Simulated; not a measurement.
Species: Nd. Configuration: [Kr] 4d10 4f4 5s2 5p4 6s2 7s2 (not the ground configuration). Method: scalar-relativistic Kohn-Sham, PBE, spin-polarised, spherical densities, point nucleus; open shells are filled with parallel spins first (spin-orbit coupling, left out, can overturn this in heavy ions); computed with a radial shooting solver on a logarithmic mesh with Libxc functionals.

Normalised radial functions P(r) = r R(r), r in bohr:

r            7s up
0.0009797   0.0064
0.001159    0.0073
0.00136     0.0083
0.001609    0.0095
0.001888    0.0108
0.002233    0.0123
0.002621    0.0138
0.0031      0.0156
0.003638    0.0173
0.004304    0.0192
0.005051    0.0210
0.005975    0.0229
0.007011    0.0244
0.008228    0.0257
0.009733    0.0265
0.01142     0.0265
0.01351     0.0255
0.01586     0.0232
0.01876     0.0192
0.02201     0.0136
0.02604     0.0059
0.03056    -0.0032
0.03614    -0.0141
0.04242    -0.0246
0.05018    -0.0346
0.05888    -0.0410
0.0691     -0.0424
0.08174    -0.0365
0.09592    -0.0230
0.1135     -0.0012
0.1332      0.0234
0.1575      0.0472
0.1848      0.0607
0.2187      0.0579
0.2566      0.0360
0.3035     -0.0040
0.3562     -0.0475
0.418      -0.0809
0.4945     -0.0889
0.5803     -0.0626
0.6865     -0.0041
0.8056      0.0637
0.9529      0.1213
1.118       0.1405
1.323       0.1092
1.552       0.0334
1.836      -0.0728
2.155      -0.1664
2.549      -0.2206
2.992      -0.2064
3.511      -0.1214
4.153       0.0257
4.873       0.1847
5.765       0.3343
6.765       0.4201
8.003       0.4273
9.391       0.3591
11.11       0.2424
13.04       0.1392
15.42       0.0638
18.1        0.0245
21.41       0.0070
25.12       0.0017

7s up: eigenvalue -2.078 eV, 6 radial nodes at r = 0.0290, 0.114, 0.299, 0.693, 1.64, 4.04 bohr, <r> = 7.95 bohr, 90 % of the charge inside 11.1 bohr.

Cost: the run behind this took 0.39 s of wall time on one thread of Arm Neoverse N1. The host was shared, so the time is rough.
